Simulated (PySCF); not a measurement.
Compound: C3H7FOSi.
Atom-mapped SMILES: `[O:1]=[C:2]([SiH3:3])[CH2:4][CH2:5][F:6]` (hydrogens: H7, H8, H9 on Si3; H10, H11 on C4; H12, H13 on C5)

Geometry (PBE0-D3(BJ)/def2-SVP, Å), atoms numbered from 1 in this order:
```
atom  x, y, z in Å
O1     0.5980   -1.1156    1.8119
C2     0.4721   -0.6310    0.7105
Si3    1.8421    0.6008    0.0852
C4    -0.7469   -0.9281   -0.1428
C5    -1.6216    0.2958   -0.3264
F6    -0.9056    1.2997   -0.9420
H7     1.5423    1.9426    0.6630
H8     3.1428    0.1062    0.6212
H9     1.9011    0.6820   -1.4034
H10   -1.3241   -1.7238    0.3543
H11   -0.4204   -1.2870   -1.1339
H12   -2.4976    0.0603   -0.9524
H13   -1.9777    0.6737    0.6468
```

The calculation used PySCF 2.14.0, PBE0-D3(BJ)/def2-SVP geometry optimisation, gas phase.

Masses are those of the commonest isotopes; rigid-rotor values at the optimised geometry. The values belong to one conformer with, in the numbering `[O:1]=[C:2]([SiH3:3])[CH2:4][CH2:5][F:6]`, O1–C2–C4–C5 112°, C2–C4–C5–F6 60°.

(1) Give the principal moments of inertia and the rotational constants in MHz.

(2) What kind of rotor is it?

(3) Is it planar, by Δ = Ic − Ia − Ib?

(4) Give the other two planar moments, Paa and Pbb, and the rms extents of the mass along the axes.

(5) Which lines would a microwave search look for?

(6) Estimate the classical rotational partition function at 10 K, 25 K and 100 K.

Results:

(1) Ia = 143.78, Ib = 221.45, Ic = 331.65 u·Å²; 505379 MHz·u·Å²/I gives A = 3515, B = 2282, C = 1524 MHz.

(2) An asymmetric top; Ray's κ = -0.238.

(3) Not planar: Δ = Ic − Ia − Ib = -33.58 u·Å². For a rigid frame Δ = −2 Σ m c², so Σ m c² = 16.79 u·Å² lies off the ab plane: 7.84 from hydrogen and 8.95 from heavier atoms. The atom farthest from that plane is 1.68 Å away.

(4) Paa = Σ m a² = (Ib + Ic − Ia)/2 = 204.66 and Pbb = Σ m b² = (Ia + Ic − Ib)/2 = 126.99 u·Å². With the mass M = 106.03 u, the rms extents √(P/M) along a, b and c are 1.39, 1.09, 0.40 Å.

(5) The dipole components are |μa| = 2.09 D, |μb| = 0.27 D, |μc| = 0.96 D. The squared components, which scale the intensities, stand as 1.00 : 0.02 : 0.21 (a : b : c). Some of the stronger lines:

| type | branch | J(Ka,Kc) | MHz | lower level (cm⁻¹) |
| --- | --- | --- | --- | --- |
| c | Q | 2(1,2) ← 2(0,2) | 732 | 0.372 |
| c | Q | 1(1,1) ← 1(0,1) | 1233 | 0.127 |
| a | Q | 2(1,1) ← 2(1,2) | 2275 | 0.397 |
| a | Q | 4(2,2) ← 4(2,3) | 2821 | 1.478 |
| c | Q | 2(2,1) ← 2(1,1) | 3698 | 0.473 |
| a | R | 2(1,2) ← 1(1,1) | 6854 | 0.168 |
| a | Q | 4(1,3) ← 4(1,4) | 7204 | 1.179 |
| a | R | 2(0,2) ← 1(0,1) | 7355 | 0.127 |
| c | R | 2(2,0) ← 1(1,0) | 12326 | 0.193 |
| c | R | 2(2,1) ← 1(1,1) | 12827 | 0.168 |
| c | R | 3(1,2) ← 2(0,2) | 15362 | 0.372 |
| a | R | 4(3,2) ← 3(3,1) | 15609 | 1.250 |
| a | R | 4(2,2) ← 3(2,1) | 16701 | 1.015 |
| c | R | 3(2,2) ← 2(1,2) | 17391 | 0.397 |
| c | R | 3(3,1) ← 2(2,1) | 19618 | 0.596 |
| c | R | 4(2,3) ← 3(1,3) | 22269 | 0.735 |
| c | R | 4(3,1) ← 3(2,1) | 23051 | 1.015 |
| c | R | 4(4,1) ← 3(3,1) | 26572 | 1.250 |

(6) Point group C1, symmetry number σ = 1; q = (√π/σ)·√((kT/h)³/(ABC)), k/h = 20836.6 MHz/K: 1520 at 10 K, 6030 at 25 K, 48200 at 100 K.

Stationary, but not proved a minimum. Zero-point vibration and centrifugal distortion are left out. A rigid rotor knows nothing of internal rotation, which can split or shift real lines.

Run time: the PBE0-D3(BJ)/def2-SVP geometry optimisation behind this (13 atoms in its input) needed 75 s on one thread of Arm Neoverse V1, with a peak memory of 0.49 GiB. The host was shared with other jobs, which can slow a run.
